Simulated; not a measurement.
Reactions of `[SiH3][N]([SiH3])[AlH][Cl]`.

Calculated with an electronic-structure code (gas phase, PBE0-D4/def2-TZVP geometries, no zero-point term in ΔE). CCSD(T)/CBS is the MP2 limit (def2-TZVPP, def2-QZVPP) plus CCSD(T) − MP2 in def2-TZVPP, frozen cores. This one scheme is used for every species. def2 core potentials past Kr. For Ga, Ge, Mg, Sb outer-core shells are correlated without core-valence functions, which leaves a few kJ/mol of doubt a bond. Scalar relativity is left out up to krypton. Each species was taken in one conformer, which may not be the lowest. Close contacts that the SMILES don't draw, and that count in the energies: H···Al 1.99 Å in `B[NH][AlH][Cl]`.

```csv
reaction,MP2/CBS(def2) (kJ/mol),CCSD/CBS(def2) (kJ/mol),CCSD(T)/CBS(def2) (kJ/mol)
`[SiH3][N]([SiH3])[AlH][Cl]` + `CB[SiH](O)[SiH3]` → `O[SiH]([SiH3])[AlH][Cl]` + `CBN([SiH3])[SiH3]`,-28,-30,-31
`[SiH3][N]([SiH3])[AlH][Cl]` + `B[NH][GaH2]` → `B[NH][AlH][Cl]` + `[SiH3][N]([SiH3])[GaH2]`,10,12,9
`[SiH3][N]([SiH3])[AlH][Cl]` + NH₃ → `[NH2][AlH][Cl]` + `[SiH3]N[SiH3]`,13,8,12
`[SiH3][N]([SiH3])[AlH][Cl]` + `[NH2][GeH]([F])[Cl]` → `[NH2][AlH][Cl]` + `[F][GeH]([Cl])[N]([SiH3])[SiH3]`,-4,-4,-4
`[SiH3][N]([SiH3])[AlH][Cl]` + `[NH2][SbH2]` → `[SiH3][NH][SbH2]` + `[SiH3][NH][AlH][Cl]`,-2,-3,-2
`[SiH3][N]([SiH3])[AlH][Cl]` + `C[S][Mg][OH]` → `C[S][AlH][Cl]` + `[OH][Mg][N]([SiH3])[SiH3]`,12,14,12
```

Largest T1 diagnostic: 0.014, for `[SiH3][N]([SiH3])[GaH2]`.

Wall times of runs on species here: PBE0-D4/def2-TZVP vibrational analysis (17 runs), 7.5 s to 5.3 min each. They ran on 2 to 4 threads of various AMD EPYC, Arm Neoverse and Intel Xeon processors (where recorded), plus one NVIDIA H100 GPU for 3 of the runs. Some shared hosts and GPUs; development build.
